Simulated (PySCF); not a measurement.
All of these have the formula C2H12GeOSi2. Theory: PySCF, TDDFT B3LYP/def2-SVPD, vertical, gas phase, core orbitals frozen in the response. Geometries: PBE0-D3(BJ)/def2-SVP; one conformer of each isolated species. Triplets are in the Tamm–Dancoff approximation. 'Strongest' means the level of largest summed f among the lowest 10 singlets; it needn't be the same kind of state in each. Relativistic effects are left out although some hold elements past zinc.

Question: Rank by computed HOMO energy, highest first.
A. `C[Si@@H]([GeH3])C[SiH2]O`
B. `CCO[SiH2][SiH2][GeH3]`
C. `CO[Si@@H]([SiH3])[GeH2][CH3]`
D. `CCO[Si@H]([SiH3])[GeH3]`

Answer: C (-7.18 eV), D (-7.30 eV), B (-7.54 eV), A (-7.69 eV).

```json
{"SMILES": "CO[Si@@H]([SiH3])[GeH2][CH3]", "HOMO (eV)": "-7.18", "T1 (eV)": "5.08", "gap (eV)": "6.59", "strongest (eV)": "6.92", "LUMO (eV)": "-0.59", "S1 mainly": "H→L (95%)"}
{"SMILES": "CCO[Si@H]([SiH3])[GeH3]", "HOMO (eV)": "-7.30", "T1 (eV)": "5.15", "gap (eV)": "6.66", "strongest (eV)": "6.91", "LUMO (eV)": "-0.64", "S1 mainly": "H→L (92%)"}
{"SMILES": "CCO[SiH2][SiH2][GeH3]", "HOMO (eV)": "-7.54", "T1 (eV)": "5.36", "gap (eV)": "6.81", "strongest (eV)": "6.95", "LUMO (eV)": "-0.73", "S1 mainly": "H→L (90%)"}
{"SMILES": "C[Si@@H]([GeH3])C[SiH2]O", "HOMO (eV)": "-7.69", "T1 (eV)": "6.22", "gap (eV)": "7.37", "strongest (eV)": "7.56", "LUMO (eV)": "-0.32", "S1 mainly": "H→L (97%)"}
```

H and L stand for HOMO and LUMO.

Timing: 4 timed runs behind this (TDDFT B3LYP/def2-SVPD; inputs of 18 atoms) needed 4 to 7.7 min of wall time each, on one thread of various Arm Neoverse processors. The hosts were shared with other jobs, which can slow a run.
